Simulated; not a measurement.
A set of 12 reactions (atomization), with CCSD(T)/CBS values in kJ/mol:

```
                                                        reaction      ΔE
                         `B[SiH](C)C#C` → B• + 3 C• + 7 H• + Si•  4559.2
                   `C[CH](C)[AlH][Cl]` → Al• + 3 C• + Cl• + 8 H•  4758.3
                      `OCSC[SiH3]` → 2 C• + 8 H• + O• + S• + Si•  4512.6
         `O[Si](F)(Cl)CS` → C• + Cl• + F• + 4 H• + O• + S• + Si•  3809.5
                             `[O][SiH](O)O`• → 3 H• + 3 O• + Si•  2629.5
                  `CC[SiH](O)[SiH3]` → 2 C• + 10 H• + O• + 2 Si•  5318.4
               `[NH2][Ga]([F])[Cl]` → Cl• + F• + Ga• + 2 H• + N•  1952.3
`[SiH2]1[SiH2][GeH2][GeH2][GeH2][SiH2]1` → 3 Ge• + 12 H• + 3 Si•  5097.0
             `CN1[BH][GeH2][CH2]1` → B• + 2 C• + Ge• + 8 H• + N•  4685.1
                         `O[Si](O)(O)F` → F• + 3 H• + 3 O• + Si•  3446.9
     `F[C]1=C([SiH3])[CH2][AlH]1` → Al• + 3 C• + F• + 6 H• + Si•  4374.3
           `[CH3][Al]([SiH3])[Br]` → Al• + Br• + C• + 6 H• + Si•  3163.8
```

Calculated with an electronic-structure code (gas phase, PBE0-D4/def2-TZVP geometries, no zero-point term in ΔE). CCSD(T)/CBS is the MP2 limit (def2-TZVPP, def2-QZVPP) plus CCSD(T) − MP2 in def2-TZVPP, frozen cores. This one scheme is used for every species, atoms too. Functionals use def2-TZVPP. B3LYP here is the variant with VWN-RPA as its local correlation; programs differ in this. No spin–orbit coupling; open shells (•) take unrestricted orbitals. Spin–orbit coupling would lower the free atoms: a little for Al, B, C, Cl, F, O, S, Si; clearly for Br, Ga, Ge. For Br, Ga, Ge outer-core shells are correlated without core-valence functions, so the limit isn't a true one: a few kJ/mol of doubt a bond, and 10 to 20 or more in all where bonds break to atoms. Scalar relativity is left out up to krypton. One conformer a species, not always the lowest. Close contacts that the SMILES don't draw, and that count in the energies: Ge···N 2.48 Å in `CN1[BH][GeH2][CH2]1`.

**Question.** Give the mean, mean absolute and largest difference (level minus CCSD(T)/CBS, kJ/mol) for: PBE-D4, PBE0-D4, ωB97X-V, ωB97M-V, r2SCAN, PBE0, B3LYP, MP2/def2-TZVPP, CCSD/def2-TZVPP, CCSD(T)/def2-TZVPP, HF/def2-QZVPP, SCS-MP2/def2-QZVPP, HF/CBS(def2), CCSD/CBS(def2). (Estimate.)

**Answer.** The calculation gave: 
```
             level     mean  mean absolute  largest
            PBE-D4     31.8           49.3     98.1
           PBE0-D4    -22.3           36.7    -91.6
           ωB97X-V      8.2           15.5     36.9
           ωB97M-V     -4.0           17.9    -70.3
            r2SCAN     -3.8           13.3    -33.8
              PBE0    -45.2           47.1   -133.9
             B3LYP    -67.3           67.3   -167.8
    MP2/def2-TZVPP    -51.8           56.5   -179.9
   CCSD/def2-TZVPP   -160.6          160.6   -188.2
CCSD(T)/def2-TZVPP   -104.5          104.5   -128.5
     HF/def2-QZVPP  -1065.3         1065.3  -1341.2
SCS-MP2/def2-QZVPP      3.3           19.0    -67.0
      HF/CBS(def2)  -1064.4         1064.4  -1341.2
    CCSD/CBS(def2)    -56.0           56.0    -74.6
```

The largest T1 diagnostic in the set is 0.018, for Al• (customary mark 0.045).

CCSD(T)/CBS is a level of theory with its own doubt, and the functionals carry their triple-zeta basis error, so these figures describe this set and don't rank the functionals.

Wall-clock times of runs on species here (6 to 18 atoms): PBE-D4/def2-TZVPP single point (12 runs), 2 to 9.5 s each on 2 to 6 threads, plus one NVIDIA H100 GPU for 3 of the runs; B97M-V/def2-TZVPP single point (6 runs), 2.7 to 40 s each on 2 to 6 threads, plus one NVIDIA H100 GPU for one of the runs; wB97X-V/def2-TZVPP single point (12 runs), 3.9 to 41 s each on 2 to 6 threads, plus one NVIDIA H100 GPU for 3 of the runs; MP2/def2-QZVPP single point (12 runs), 6.5 to 70 s each on 2 to 6 threads, plus one NVIDIA H100 GPU for 3 of the runs; PBE0-D4/def2-TZVP relaxation (12 runs), 15 s to 4.1 min each on 2 to 6 threads, plus one NVIDIA H100 GPU for 3 of the runs; CCSD(T)/def2-TZVPP single point (12 runs), 9 s to 5.5 min each on 2 to 6 threads, plus one NVIDIA H100 GPU for 3 of the runs. They ran on various AMD EPYC, Arm Neoverse and Intel Xeon processors (where recorded). Some hosts and some GPUs were shared, so the times are rough. The program was a development build.
